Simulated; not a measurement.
Consider the redistribution: `N[SiH2]B[CH2][AlH2]` + `OC(F)[SiH3]` → `N[SiH2]C(F)[SiH3]` + `OB[CH2][AlH2]`.

Isolated molecules relaxed with PBE0-D4/def2-TZVP; ΔE leaves out vibrations. CBS: MP2 limit from def2 TZ/QZ plus the TZ coupled-cluster correction, frozen cores. Each species was taken in one conformer, which may not be the lowest. Close contacts that the SMILES don't draw, and that count in the energies: H···Al 1.86 Å in `N[SiH2]B[CH2][AlH2]`.

`N[SiH2]B[CH2][AlH2]`:

Z-matrix (Å, degrees):
```
Al
C 1 2.099
B 1 2.445 2 37.0
Si 1 2.788 2 70.9 3 -37.4
H 1 1.585 2 110.2 3 -162.8
H 1 1.590 2 122.1 3 42.9
H 1 1.859 2 94.9 3 -61.0
H 2 1.096 1 90.3 3 122.0
H 2 1.089 1 114.7 3 -123.6
H 3 1.197 1 119.1 2 114.1
N 4 1.700 1 120.1 2 139.6
H 4 1.485 1 122.2 2 -76.5
H 11 1.007 4 120.2 1 -41.5
H 11 1.006 4 122.7 1 111.7
```

`OC(F)[SiH3]`:

Z-matrix (Å, degrees):
```
C
F 1 1.398
Si 1 1.913 2 108.7
O 1 1.377 2 110.0 3 -119.2
H 1 1.099 2 104.9 3 120.5
H 3 1.484 1 108.2 2 56.3
H 3 1.485 1 108.8 2 175.4
H 3 1.482 1 108.9 2 -64.0
H 4 0.963 1 109.6 2 -70.3
```

`N[SiH2]C(F)[SiH3]`:

Z-matrix (Å, degrees):
```
Si
C 1 1.898
N 1 1.712 2 116.0
H 1 1.488 2 105.8 3 120.5
H 1 1.485 2 107.0 3 -120.3
Si 2 1.891 1 115.4 3 -56.7
F 2 1.412 1 108.6 3 65.5
H 2 1.100 1 108.1 3 -178.2
H 3 1.007 1 121.2 2 72.8
H 3 1.007 1 120.1 2 -74.5
H 6 1.488 2 108.0 1 -61.8
H 6 1.486 2 110.3 1 57.3
H 6 1.485 2 110.7 1 178.2
```

`OB[CH2][AlH2]`:

Z-matrix (Å, degrees):
```
C
B 1 1.538
Al 1 1.960 2 109.3
H 1 1.096 2 111.3 3 -115.4
H 1 1.094 2 113.3 3 118.7
O 2 1.366 1 119.2 3 -89.5
H 2 1.206 1 122.1 3 87.3
H 3 1.588 1 120.1 2 -67.9
H 3 1.587 1 120.1 2 113.0
H 6 0.959 2 112.9 1 178.5
```

| species | SCS-MP2/def2-QZVPP energy (Eh) |
| --- | --- |
| `N[SiH2]B[CH2][AlH2]` | -653.96311 |
| `OC(F)[SiH3]` | -504.97172 |
| `N[SiH2]C(F)[SiH3]` | -775.39616 |
| `OB[CH2][AlH2]` | -383.60753 |

(1) Work out ΔE.

Largest T1 diagnostic among the species: 0.013.

Results:

(1) ΔE = (-775.39616) + (-383.60753) − (-653.96311) − (-504.97172) = -0.06886 Eh = -1.87 eV. CCSD(T)/CBS gives -1.75 eV.

The D4 term adds +0.04 eV with B3LYP and +0.02 eV with PBE0; it sums over pairs of atoms, weighted by their polarisabilities, and B3LYP, whose exchange is more repulsive, gets the larger term. From PBE to PBE0 (25 % exact exchange), in def2-TZVPP and without D4, ΔE moves by −0.09 eV. In def2-TZVPP, CCSD(T) changes the Hartree–Fock value by +0.43 eV (the triples alone add +0.08 eV) and MP2 changes it by +0.34 eV.

B3LYP here is the variant with VWN-RPA as its local correlation; programs differ in this.

Wall times of runs on species here (9 to 14 atoms): PBE0-D4/def2-TZVPP single point (4 runs), 3.3 to 4.6 s each on 2 to 4 threads; MP2/def2-QZVPP single point (4 runs), 22 to 36 s each on 2 to 4 threads; PBE0-D4/def2-TZVP relaxation (4 runs), 28 to 91 s each on 2 to 4 threads; PBE0-D4/def2-TZVP vibrational analysis (2 runs), 2.2 to 2.6 min each on 2 threads; CCSD(T)/def2-TZVPP single point (4 runs), 98 s to 14 min each on 2 to 4 threads. The processor was Arm Neoverse V1. The hosts were shared with other jobs. The program was a development build.
